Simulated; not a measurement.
Ligand exchange: C3H7Br + SiH3I → C3H10Si + IBr

Species: C3H7Br (2-bromopropane) `CC(C)Br`, singlet; SiH3I `[SiH3]I`, singlet; C3H10Si `CC(C)[SiH3]`, singlet; IBr (iodine monobromide), singlet. The partners trade Br for SiH3: C–Br and I–SiH3 bonds give way to C–SiH3 and I–Br.

Shapes, held fixed at every level: PBE0-D4/def2-TZVP. Programs: an electronic-structure code. The zero-point and thermal change to 298 K, harmonic and unscaled (PBE0-D4/def2-TZVP), is -0.8 kJ/mol.

| level | kind | ΔH(298 K) (kJ/mol) | less CCSD(T)/def2-TZVPP | core time (sum over the molecules) |
| --- | --- | --- | --- | --- |
| B3LYP-D4/def2-TZVPP | global hybrid | +86.6 | -17.8 | 47 s |
| r2SCAN0-D4/def2-TZVPP | global hybrid | +103.3 | -1.1 | 46 s |
| wB97M-V/def2-TZVPP | range-separated hybrid | +94.9 | -9.5 | 1.8 min |
| wB97X-V/def2-TZVPP | range-separated hybrid | +97.0 | -7.4 | 76 s |
| MP2/def2-TZVPP | perturbation theory | +116.8 | +12.4 | – |
| CCSD(T)/def2-SVP | coupled cluster or CI | +97.7 | -6.7 | 49 s |
| CCSD/def2-TZVPP | coupled cluster or CI | +104.2 | -0.2 | – |
| CCSD(T)/def2-TZVPP | coupled cluster or CI | +104.4 | 0.0 | 19 min |

The highest level, CCSD(T)/def2-TZVPP, gives ΔH(298 K) = +104.4 kJ/mol; the levels span +86.6 to +116.8. The column of differences is taken from that level and isn't an error. No measured value is set beside it here. For atoms past krypton def2 sets carry core potentials with scalar relativity. Relativity is left out for Br. Outer-core shells of Br, I are correlated, in sets that cover them unevenly. Core time is wall time times threads, on shared x86 and Arm servers, and rough.

Run times: 28 timed runs behind this (inputs of 2 to 14 atoms) took 0.45 s to 3.1 min of wall time each (median 5.1 s), on 2 to 4 threads of various AMD EPYC and Arm Neoverse processors (where recorded). Among them: CCSD(T)/def2-SVP single point (4 runs), 0.45 to 7.5 s each; PBE0-D4/def2-TZVP vibrational analysis (4 runs), 6.5 s to 2.5 min each. The times give a sense of scale, and aren't a controlled comparison. Some hosts were shared with other jobs. The program was a development build.
